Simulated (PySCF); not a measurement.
Cards and structures have been mixed up. Pair them.

Structures:
1. `C=C([SiH2]N)C(=O)CCC#N`
2. `C/C(F)=C\C(F)(F)F`
3. `N#C[C@@]1(C(F)F)CCO[SiH2]1`
4. `C[S](C)->[Mo](<-[C-]#[O+])(<-[C-]#[O+])(<-[C-]#[O+])(<-[C-]#[O+])<-[C-]#[O+]`
5. `CC[C@@H]1CC[C@@H]1F`

Card P (geometry PBE0-D3(BJ)/def2-SVP):
* Rotational constants A, B, C: 0.553, 0.444, 0.421 GHz
* Static isotropic polarisability (CAM-B3LYP/def2-SVPD): 170.1 au
* Lowest triplet excitation (Tamm–Dancoff) (TDA CAM-B3LYP/def2-SVPD): 2.95 eV
* HOMO energy (CAM-B3LYP/def2-SVPD): -7.46 eV
* Lowest singlet excitation (TDDFT CAM-B3LYP/def2-SVPD): 3.35 eV (370 nm, f = 0.012)
* 13C chemical shifts (computed TMS as zero) by class (GIAO PBE0/pcSseg-1 (def2-TZVP on Mo)): 224.2 (1 C), 218.1 (4 C), 31.8 (2 C) ppm

Card Q (geometry GFN2-xTB):
* Rotational constants A, B, C: 3.693, 1.293, 1.156 GHz
* Static isotropic polarisability (CAM-B3LYP/def2-SVPD): 52.5 au
* Isotropic shieldings of nuclei other than C and H, by class (GIAO PBE0/pcSseg-1): 242 (3 F), 247 (1 F) ppm
* HOMO energy (CAM-B3LYP/def2-SVPD): -9.62 eV
* Lowest singlet excitation (TDDFT CAM-B3LYP/def2-SVPD): 7.17 eV (173 nm, f = 0.415)

Card R (geometry PBE0-D3(BJ)/def2-SVP):
- Rotational constants A, B, C: 1.471, 1.056, 0.872 GHz
- Static isotropic polarisability (B3LYP/def2-SVPD): 88.9 au
- Dipole moment (B3LYP/def2-SVPD): 3.05 D
- Vertical ionisation energy (ΔSCF B3LYP/def2-SVPD): 10.41 eV
- HOMO energy (B3LYP/def2-SVPD): -8.34 eV

Card S (geometry GFN2-xTB):
- Rotational constants A, B, C: 2.347, 0.618, 0.543 GHz
- HOMO energy (PBE0/pcSseg-1): -7.53 eV
- Isotropic shieldings of nuclei other than C and H, by class (GIAO PBE0/pcSseg-1): -30 (1 N), 261 (1 N), -299 (1 O), 394 (1 Si) ppm
- Dipole moment (PBE0/pcSseg-1): 4.05 D
- 13C chemical shifts (computed TMS as zero) by class (GIAO PBE0/pcSseg-1): 214.6 (1 C), 160.1 (1 C), 142.4 (1 C), 125.2 (1 C), 44.9 (1 C), 13.3 (1 C) ppm
- Point group: C1

Card T (geometry PBE0-D3(BJ)/def2-SVP):
- Rotational constants A, B, C: 3.721, 2.309, 1.633 GHz
- Static isotropic polarisability (PBE0/def2-SVPD): 71.0 au
- Lowest singlet excitation (TDDFT PBE0/def2-SVPD): 7.97 eV (156 nm, f = 0.016)
- HOMO energy (PBE0/def2-SVPD): -8.41 eV
- Point group: C1

Each SMILES stands for a single optimised conformer of the isolated species (atoms past krypton carry core potentials, spin–orbit coupling is left out). Electronic properties by PySCF. NMR classes are plain means over equivalent atoms (diastereotopic ones count apart unless rotation or inversion swaps them), as if these changed places fast.

Problem. Which card belongs to which structure?

Solution. P = 4, Q = 2, R = 3, S = 1, T = 5. What ties each card to its structure:
- 1 (card S), C6H10N2OSi, monoisotopic mass 154.1 u, 10 heavy atoms: 6 C in 6 classes; the least shielded carbon (214.6 ppm) is a ketone carbonyl carbon; an asymmetric top with C = 0.543 GHz; dipole 4.05 D.
- 2 (card Q), C4H4F4, monoisotopic mass 128.0 u, 8 heavy atoms: an asymmetric top with C = 1.156 GHz; polarisability 52.5 au for 64 electrons.
- 3 (card R), C5H7F2NOSi, monoisotopic mass 163.0 u, 10 heavy atoms: an asymmetric top with C = 0.872 GHz; polarisability 88.9 au for 84 electrons; dipole 3.05 D.
- 4 (card P), C7H6MoO5S, monoisotopic mass 299.9 u, 14 heavy atoms: 7 C in 3 classes; the least shielded carbon (224.2 ppm) is a carbon bonded to Mo and O; an asymmetric top with C = 0.421 GHz, the lowest such constant on the cards; polarisability 170.1 au for 146 electrons. NMR values of atoms bound to Mo lack the spin–orbit term that these neighbours bring.
- 5 (card T), C6H11F, monoisotopic mass 102.1 u, 7 heavy atoms: an asymmetric top with C = 1.633 GHz, the highest such constant on the cards; polarisability 71.0 au for 56 electrons.

Wall time of the runs: TDDFT PBE0/def2-SVPD (18 atoms), 41 s on one thread; PBE0/pcSseg-1 NMR shielding (2 runs, 12 to 20 atoms), 33 s to 1.8 min each on one thread; PBE0/pcSseg-1 Mo:def2-TZVP NMR shielding (20 atoms), 2.9 min on 2 threads; PBE0-D3(BJ)/def2-SVP geometry optimisation (3 runs, 17 to 20 atoms), 80 s to 8.3 min each on 1 to 2 threads; TDDFT CAM-B3LYP/def2-SVPD (2 runs, 12 to 20 atoms), 69 s to 5.4 min each on 1 to 2 threads; TDDFT B3LYP/def2-SVPD (17 atoms), 6.4 min on one thread. They ran on various Arm Neoverse and Intel Xeon processors. The times give a sense of scale, and aren't a controlled comparison. The hosts were shared with other jobs.
